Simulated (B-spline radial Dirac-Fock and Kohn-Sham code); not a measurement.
## The N6-O45O45 Auger spectrum of At

System: the free astatine atom, [Xe] 4f14 5d10 6s2 6p5.

Model: Dirac-Fock (average of configuration) total-energy differences with a finite nucleus, the Breit interaction including its frequency dependence, and self-energy and vacuum-polarisation corrections. Program: a radial B-spline solver. The two-hole levels come from diagonalising the Coulomb interaction among the jj configurations; intensities are independent-particle Coulomb rates. Kinetic energies are from the vacuum level. No correlation. Open outer shells are spectators and are not coupled to the holes.

```
kinetic energy (eV)  J  leading jj holes (weight)  leading LS term (weight)
              97.97  0                O4O4 (0.90)                ¹S0 (0.72)
              102.6  2                O4O4 (0.93)                ¹D2 (0.44)
              104.8  4                O4O5 (0.96)                ¹G4 (0.93)
              105.3  1                O4O5 (1.00)                ³P1 (1.00)
              106.1  2                O4O5 (0.92)                ³P2 (0.52)
              107.0  0                O5O5 (0.90)                ³P0 (0.72)
              107.6  3                O4O5 (1.00)                ³F3 (1.00)
              109.7  2                O5O5 (0.98)                ¹D2 (0.50)
              111.3  4                O5O5 (0.96)                ³F4 (0.93)
```

The intensity is shared as follows: 102.6 eV 25.5 %, 104.8 eV 22.4 %, 97.97 eV 19.8 %, 106.1 eV 11.7 %, 105.3 eV 10.5 %, 107.6 eV 7.9 %, 111.3 eV 1.1 %, 109.7 eV 1.0 %, 107.0 eV 0.0 %.

The strongest line, by its leading LS label ¹D2, lies at 102.6 eV. The mean weight of the leading component is 0.95 in jj and 0.75 in LS coupling, so jj labels describe these levels better.

Values without a named source are computed, but for edge energies of neutral atoms, which are taken from tables.
